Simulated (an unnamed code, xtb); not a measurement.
One start, two levels: SiBr4 (intended: SMILES Br[Si](Br)(Br)Br), all coordinates scaled by 0.88.

```xyz
5

Br     0.9986    -1.6211    -0.3578
Si    -0.0089     0.0009    -0.0044
Br    -1.5091    -0.4086     1.1662
Br    -0.6467     0.7567    -1.6804
Br     1.1661     1.2722     0.8763
```
Charge 0, spin multiplicity 1.

With GFN2-xTB (xtb 6.7.1) the first stationary point (minimum) lies 100.4 kcal/mol below the start; the intended bonds are there; point group Td.

Problem. What does PBE0/def2-TZVP, restricted (unnamed code) give from the same start?

Solution. The same connectivity: the first stationary point (minimum) lies 77.7 kcal/mol below the start; the intended bonds are there; point group Td.
Bonds (Å): Br1–Si2 2.195, Si2–Br3 2.195, Si2–Br4 2.195, Si2–Br5 2.195; angles (°): Br1–Si2–Br3 109.5, Br1–Si2–Br4 109.5, Br1–Si2–Br5 109.5, Br3–Si2–Br4 109.5, Br3–Si2–Br5 109.5, Br4–Si2–Br5 109.5.  Bonds are judged by distance (1.2 times the sum of covalent radii, 1.32 for bridging hydrogen, 1.5 where pieces are held stiffly; atoms across a flat four-ring of two O, N, S or halogen bridges, and doubly bridged s-block atoms, are not joined).
